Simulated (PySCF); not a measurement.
Method: PBE0-D4/def2-TZVP // PBE0-D4/def2-SVP (PySCF).

```python
import json, numpy as np
from pyscf import gto, dft
from fastk import lowrank_exchange
atoms = """
B      1.596722     1.455909    -0.637705
C      0.855515     0.099230    -0.390650
C      1.875980    -0.993818    -0.548510
O      1.860046    -1.840940    -1.402692
C     -0.520250    -0.164907    -1.043227
C     -0.983335    -1.440741    -0.316243
C     -0.424774    -1.254754     1.115983
C      0.248495     0.126263     1.064057
C     -0.848178     1.193506     0.932313
C     -1.365525     1.002569    -0.516637
H      2.763449     1.559513    -0.332170
H      1.037881     2.419999    -1.102138
H      2.714679    -0.946076     0.196813
H     -0.508423    -0.260377    -2.137431
H     -2.079553    -1.534482    -0.335530
H     -0.565645    -2.335780    -0.796138
H     -1.201873    -1.285520     1.895577
H      0.310182    -2.036413     1.366502
H      0.962568     0.307173     1.881157
H     -0.444562     2.206486     1.088579
H     -1.631098     1.044608     1.691652
H     -1.212800     1.911684    -1.115636
H     -2.439504     0.766869    -0.557925
"""
def scf(charge, spin, dm0=None):
    mol = gto.M(atom=atoms, basis='def2-tzvp', ecp={}, charge=charge, spin=spin, verbose=4, max_memory=5040)
    mf = dft.KS(mol, xc='pbe0').density_fit(auxbasis="def2-universal-jkfit")
    mf.disp = 'd4'
    mf.grids.level = 3
    mf.conv_tol = 1e-8
    mf.max_cycle = 60
    mf.kernel(dm0)
    if not mf.converged:
        mf = mf.newton().run(mf.mo_coeff, mf.mo_occ).undo_soscf()
    return mf
mf = scf(0, 0)
lowrank_exchange(mf)  # same exchange matrices as the stock routine, built faster for response steps
e, occ = np.ravel(mf.mo_energy), np.ravel(mf.mo_occ)
ev = 27.211386245988
occupied, empty = np.sort(e[occ > 0]) * ev, np.sort(e[occ == 0]) * ev
print("highest occupied levels (eV):", np.round(occupied[-6:], 3))
print("lowest empty levels (eV):", np.round(empty[:6], 3))
res = dict(converged=bool(mf.converged), energy=mf.e_tot, dispersion=float(mf.get_dispersion()) if mf.do_disp() else 0.0, nlc=bool(mf.do_nlc()), nao=mf.mol.nao, cycles=mf.cycles,
           occupied=occupied[-8:].tolist(), empty=empty[:8].tolist(), dipole=mf.dip_moment().tolist(), s2=float(mf.spin_square()[0]),
           mulliken=mf.mulliken_pop(verbose=3)[1].tolist(), meta_lowdin=mf.mulliken_meta(verbose=3)[1].tolist())
mf.grids = dft.gen_grid.Grids(mf.mol).set(level=1).build()  # coarser grid for the response steps
for singlet, n in ((True, 6), (False, 3)):
    td = mf.TDA(); td.singlet = singlet; td.nstates = n; td.conv_tol = 1e-4; td.kernel(); td.analyze(verbose=3)
    res["singlets" if singlet else "triplets"] = dict(e=(td.e * ev).tolist(), converged=np.ravel(td.converged).tolist(), f=td.oscillator_strength().tolist() if singlet else None)
dm = mf.make_rdm1()
res["vertical"] = []
for charge, spin in [(1, 1)]:
    ion = scf(charge, spin, np.array([dm / 2, dm / 2]) if dm.ndim == 2 else dm.sum(0))
    res["vertical"].append(dict(charge=charge, spin=spin, energy=ion.e_tot, converged=bool(ion.converged), s2=float(ion.spin_square()[0]), homo=float(np.ravel(ion.mo_energy)[np.ravel(ion.mo_occ) > 0].max() * ev)))
json.dump(res, open("result.json", "w"))
```

Output (fastk is a local helper that only speeds up exchange builds; the second block of atomic charges is the meta-Löwdin one):

```
nuclear repulsion = 548.85889143445
number of shells = 162
number of NR pGTOs = 564
number of NR cGTOs = 388
basis = def2-tzvp
ecp = {}

******** <class 'pyscf.df.df_jk.DFRKS'> ********
method = DFRKS
initial guess = minao
damping factor = 0
level_shift factor = 0
DIIS = <class 'pyscf.scf.diis.CDIIS'>
diis_start_cycle = 1
diis_space = 8
diis_damp = 0
SCF conv_tol = 1e-08
SCF conv_tol_grad = None
SCF max_cycles = 60
direct_scf = False
XC library pyscf.dft.libxc version 7.1.2
    S. Lehtola, C. Steigemann, M. J. T. Oliveira, and M. A. L. Marques,  SoftwareX 7, 1–5 (2018)
XC functionals = pbe0
    C. Adamo and V. Barone,  J. Chem. Phys. 110, 6158 (1999)
    M. Ernzerhof and G. E. Scuseria,  J. Chem. Phys. 110, 5029 (1999)
radial grids:
    Treutler-Ahlrichs [JCP 102, 346 (1995); DOI:10.1063/1.469408] (M4) radial grids

becke partition: Becke, JCP 88, 2547 (1988); DOI:10.1063/1.454033
grids dens level: 3
symmetrized grids: False
small_rho_cutoff = 0
Initial guess from minao.
tot grids = 268576
******** <class 'pyscf.df.df.DF'> ********
auxbasis = def2-universal-jkfit
Calc dispersion correction with DFTD4.
Parameters: xc=pbe0, atm=True
init E= -413.632889594457
  HOMO = -0.318571009940776  LUMO = -0.129664994175542  gap/eV = 5.14039
cycle= 1 E= -412.244116262955  delta_E= 1.39  |g|= 0.821  |ddm|= 3.92
  HOMO = -0.116777709061463  LUMO = -0.0599434706223505  gap/eV = 1.54654
cycle= 2 E= -411.78567203269  delta_E= 0.458  |g|= 1.73  |ddm|= 4.77
  HOMO = -0.261289036108611  LUMO = -0.0525249975843352  gap/eV = 5.68076
cycle= 3 E= -412.376776066998  delta_E= -0.591  |g|= 0.184  |ddm|= 3.94
  HOMO = -0.265578467841564  LUMO = -0.0721609420034177  gap/eV = 5.26316
cycle= 4 E= -412.382468683844  delta_E= -0.00569  |g|= 0.11  |ddm|= 0.277
  HOMO = -0.265366484313724  LUMO = -0.0683823163270176  gap/eV = 5.36021
cycle= 5 E= -412.385182576876  delta_E= -0.00271  |g|= 0.021  |ddm|= 0.108
  HOMO = -0.26541617480035  LUMO = -0.0663245435316497  gap/eV = 5.41756
cycle= 6 E= -412.385279296553  delta_E= -9.67e-05  |g|= 0.00677  |ddm|= 0.027
  HOMO = -0.265655940777201  LUMO = -0.0663149962335403  gap/eV = 5.42434
cycle= 7 E= -412.385289243674  delta_E= -9.95e-06  |g|= 0.00164  |ddm|= 0.00833
  HOMO = -0.265830813971863  LUMO = -0.066371190475671  gap/eV = 5.42757
cycle= 8 E= -412.38528983245  delta_E= -5.89e-07  |g|= 0.00045  |ddm|= 0.00301
  HOMO = -0.26583580777805  LUMO = -0.0663295483422175  gap/eV = 5.42884
cycle= 9 E= -412.38528988267  delta_E= -5.02e-08  |g|= 0.000125  |ddm|= 0.000718
  HOMO = -0.265837331157392  LUMO = -0.0663308448019748  gap/eV = 5.42885
cycle= 10 E= -412.385289886259  delta_E= -3.59e-09  |g|= 5.03e-05  |ddm|= 0.000225
  HOMO = -0.265840962180999  LUMO = -0.0663380637911075  gap/eV = 5.42875
Extra cycle  E= -412.385289885846  delta_E= 4.13e-10  |g|= 6.65e-05  |ddm|= 0.00015
converged SCF energy = -412.385289885846
highest occupied levels (eV): [-9.726 -9.263 -8.935 -8.791 -8.462 -7.234]
lowest empty levels (eV): [-1.805 -0.4    1.052  1.465  1.801  2.112]
Calc dispersion correction with DFTD4.
Parameters: xc=pbe0, atm=True
Dipole moment(X, Y, Z, Debye): -1.25118,  1.57287,  1.94375
 ** Mulliken atomic charges  **
charge of    0B =     -0.07352
charge of    1C =      0.11931
charge of    2C =      0.02293
charge of    3O =     -0.26808
charge of    4C =      0.00962
charge of    5C =     -0.26052
charge of    6C =     -0.24020
charge of    7C =     -0.06713
charge of    8C =     -0.24025
charge of    9C =     -0.26699
charge of   10H =      0.03185
charge of   11H =      0.02944
charge of   12H =      0.07945
charge of   13H =      0.10925
charge of   14H =      0.09858
charge of   15H =      0.13537
charge of   16H =      0.10478
charge of   17H =      0.11665
charge of   18H =      0.11227
charge of   19H =      0.11893
charge of   20H =      0.10312
charge of   21H =      0.12174
charge of   22H =      0.10340
 ** Mulliken atomic charges  **
charge of    0B =      0.01606
charge of    1C =     -0.11427
charge of    2C =      0.28544
charge of    3O =     -0.40064
charge of    4C =     -0.06932
charge of    5C =     -0.22014
charge of    6C =     -0.21449
charge of    7C =     -0.05183
charge of    8C =     -0.21517
charge of    9C =     -0.21348
charge of   10H =      0.01423
charge of   11H =      0.01842
charge of   12H =      0.06762
charge of   13H =      0.11297
charge of   14H =      0.10427
charge of   15H =      0.12357
charge of   16H =      0.10863
charge of   17H =      0.10820
charge of   18H =      0.10625
charge of   19H =      0.10739
charge of   20H =      0.10874
charge of   21H =      0.11092
charge of   22H =      0.10661
tot grids = 83936

******** <class 'pyscf.tdscf.rks.TDA'> for <class 'pyscf.df.df_jk.DFRKS'> ********
nstates = 6 singlet
deg_eia_thresh = 1.000e-03
wfnsym = None
conv_tol = 0.0001
eigh lindep = 1e-12
eigh level_shift = 0
eigh max_cycle = 100

Excitation energies (eV)
[4.01093485 4.77294968 5.51420725 5.57036748 5.68019234 6.25665474]

** Singlet excitation energies and oscillator strengths **
Excited State   1:      4.01093 eV    309.12 nm  f=0.0047
Excited State   2:      4.77295 eV    259.76 nm  f=0.0019
Excited State   3:      5.51421 eV    224.85 nm  f=0.0001
Excited State   4:      5.57037 eV    222.58 nm  f=0.0009
Excited State   5:      5.68019 eV    218.27 nm  f=0.0264
Excited State   6:      6.25665 eV    198.16 nm  f=0.0228

******** <class 'pyscf.tdscf.rks.TDA'> for <class 'pyscf.df.df_jk.DFRKS'> ********
nstates = 3 triplet
deg_eia_thresh = 1.000e-03
wfnsym = None
conv_tol = 0.0001
eigh lindep = 1e-12
eigh level_shift = 0
eigh max_cycle = 100

Excitation energies (eV)
[3.51385102 4.41588827 4.98907234]

** Triplet excitation energies and oscillator strengths **
Excited State   1:      3.51385 eV    352.84 nm  f=0.0000
Excited State   2:      4.41589 eV    280.77 nm  f=0.0000
Excited State   3:      4.98907 eV    248.51 nm  f=0.0000

nuclear repulsion = 548.85889143445
number of shells = 162
number of NR pGTOs = 564
number of NR cGTOs = 388
basis = def2-tzvp
ecp = {}

******** <class 'pyscf.df.df_jk.DFUKS'> ********
method = DFUKS
initial guess = minao
damping factor = 0
level_shift factor = 0
DIIS = <class 'pyscf.scf.diis.CDIIS'>
diis_start_cycle = 1
diis_space = 8
diis_damp = 0
SCF conv_tol = 1e-08
SCF conv_tol_grad = None
SCF max_cycles = 60
direct_scf = False
number electrons alpha = 37  beta = 36
XC library pyscf.dft.libxc version 7.1.2
    S. Lehtola, C. Steigemann, M. J. T. Oliveira, and M. A. L. Marques,  SoftwareX 7, 1–5 (2018)
XC functionals = pbe0
    C. Adamo and V. Barone,  J. Chem. Phys. 110, 6158 (1999)
    M. Ernzerhof and G. E. Scuseria,  J. Chem. Phys. 110, 5029 (1999)
radial grids:
    Treutler-Ahlrichs [JCP 102, 346 (1995); DOI:10.1063/1.469408] (M4) radial grids

becke partition: Becke, JCP 88, 2547 (1988); DOI:10.1063/1.454033
grids dens level: 3
symmetrized grids: False
small_rho_cutoff = 0
tot grids = 268576
******** <class 'pyscf.df.df.DF'> ********
auxbasis = def2-universal-jkfit
Calc dispersion correction with DFTD4.
Parameters: xc=pbe0, atm=True
init E= -412.383517077402
  alpha nocc = 37  HOMO = -0.265835736665011  LUMO = -0.066330630270393
  beta  nocc = 36  HOMO = -0.31096250870877  LUMO = -0.265835736665011

WARN: HOMO -0.265835736665011 >= LUMO -0.265835736665011

cycle= 1 E= -411.965119320493  delta_E= 0.418  |g|= 0.378  |ddm|= 0.87
  alpha nocc = 37  HOMO = -0.469483528670281  LUMO = -0.384702119756373
  beta  nocc = 36  HOMO = -0.496461812029078  LUMO = -0.468806034823515

WARN: HOMO -0.469483528670281 >= LUMO -0.468806034823515

cycle= 2 E= -411.558461887185  delta_E= 0.407  |g|= 0.98  |ddm|= 1.43
  alpha nocc = 37  HOMO = -0.501718534396055  LUMO = -0.272171376033487
  beta  nocc = 36  HOMO = -0.482022677610459  LUMO = -0.439053659308257
  HOMO = -0.48202267761  LUMO = -0.439053659308  gap/eV = 1.16925
cycle= 3 E= -412.03027864102  delta_E= -0.472  |g|= 0.165  |ddm|= 0.959
  alpha nocc = 37  HOMO = -0.470994649118676  LUMO = -0.26335824076375
  beta  nocc = 36  HOMO = -0.457537858138103  LUMO = -0.420319983118709
  HOMO = -0.457537858138  LUMO = -0.420319983119  gap/eV = 1.01275
cycle= 4 E= -412.04352362637  delta_E= -0.0132  |g|= 0.0591  |ddm|= 0.17
  alpha nocc = 37  HOMO = -0.468071832457383  LUMO = -0.268529113051429
  beta  nocc = 36  HOMO = -0.464300483891947  LUMO = -0.411427981035317
  HOMO = -0.464300483892  LUMO = -0.411427981035  gap/eV = 1.43873
cycle= 5 E= -412.045077852738  delta_E= -0.00155  |g|= 0.0295  |ddm|= 0.0916
  alpha nocc = 37  HOMO = -0.469507102578365  LUMO = -0.266956493742182
  beta  nocc = 36  HOMO = -0.467026823548458  LUMO = -0.408873386918984
  HOMO = -0.467026823548  LUMO = -0.408873386919  gap/eV = 1.58244
cycle= 6 E= -412.045413271047  delta_E= -0.000335  |g|= 0.0118  |ddm|= 0.0281
  alpha nocc = 37  HOMO = -0.469903469356474  LUMO = -0.268701649010573
  beta  nocc = 36  HOMO = -0.468037078263585  LUMO = -0.408930140824005
  HOMO = -0.468037078264  LUMO = -0.408930140824  gap/eV = 1.60838
cycle= 7 E= -412.045483291182  delta_E= -7e-05  |g|= 0.00489  |ddm|= 0.0123
  alpha nocc = 37  HOMO = -0.470009723876085  LUMO = -0.268341379313679
  beta  nocc = 36  HOMO = -0.468283234878854  LUMO = -0.408598120072956
  HOMO = -0.468283234879  LUMO = -0.408598120073  gap/eV = 1.62411
cycle= 8 E= -412.045498297214  delta_E= -1.5e-05  |g|= 0.00204  |ddm|= 0.00544
  alpha nocc = 37  HOMO = -0.469751072151038  LUMO = -0.268684545879772
  beta  nocc = 36  HOMO = -0.468138238232704  LUMO = -0.408634178368811
  HOMO = -0.468138238233  LUMO = -0.408634178369  gap/eV = 1.61919
cycle= 9 E= -412.045503988928  delta_E= -5.69e-06  |g|= 0.000855  |ddm|= 0.00372
  alpha nocc = 37  HOMO = -0.469672304921414  LUMO = -0.268727577593236
  beta  nocc = 36  HOMO = -0.468109761418038  LUMO = -0.408580921237057
  HOMO = -0.468109761418  LUMO = -0.408580921237  gap/eV = 1.61986
cycle= 10 E= -412.045506062119  delta_E= -2.07e-06  |g|= 0.000422  |ddm|= 0.00302
  alpha nocc = 37  HOMO = -0.469696171326113  LUMO = -0.268700538996089
  beta  nocc = 36  HOMO = -0.468129158809976  LUMO = -0.40856473187868
  HOMO = -0.46812915881  LUMO = -0.408564731879  gap/eV = 1.62083
cycle= 11 E= -412.045506530411  delta_E= -4.68e-07  |g|= 0.000211  |ddm|= 0.00161
  alpha nocc = 37  HOMO = -0.469711785458294  LUMO = -0.268690579667041
  beta  nocc = 36  HOMO = -0.468141352649685  LUMO = -0.408554560069277
  HOMO = -0.46814135265  LUMO = -0.408554560069  gap/eV = 1.62144
cycle= 12 E= -412.045506597001  delta_E= -6.66e-08  |g|= 0.000143  |ddm|= 0.00065
  alpha nocc = 37  HOMO = -0.469697767066556  LUMO = -0.268701031257876
  beta  nocc = 36  HOMO = -0.468131797793347  LUMO = -0.408563702855574
  HOMO = -0.468131797793  LUMO = -0.408563702856  gap/eV = 1.62093
cycle= 13 E= -412.045506618103  delta_E= -2.11e-08  |g|= 6.21e-05  |ddm|= 0.000282
  alpha nocc = 37  HOMO = -0.469694886276866  LUMO = -0.268693622881173
  beta  nocc = 36  HOMO = -0.468129828105265  LUMO = -0.408563628265291
  HOMO = -0.468129828105  LUMO = -0.408563628265  gap/eV = 1.62088
cycle= 14 E= -412.045506626575  delta_E= -8.47e-09  |g|= 3.4e-05  |ddm|= 0.000228
  alpha nocc = 37  HOMO = -0.469700719151884  LUMO = -0.26869231184217
  beta  nocc = 36  HOMO = -0.46813644095683  LUMO = -0.408560190230073
  HOMO = -0.468136440957  LUMO = -0.40856019023  gap/eV = 1.62115
Extra cycle  E= -412.045506627143  delta_E= -5.68e-10  |g|= 5.48e-05  |ddm|= 9.5e-05
converged SCF energy = -412.045506627143  <S^2> = 0.75779753  2S+1 = 2.0077824
```

Cost: about 14 core-minutes (a rough figure).
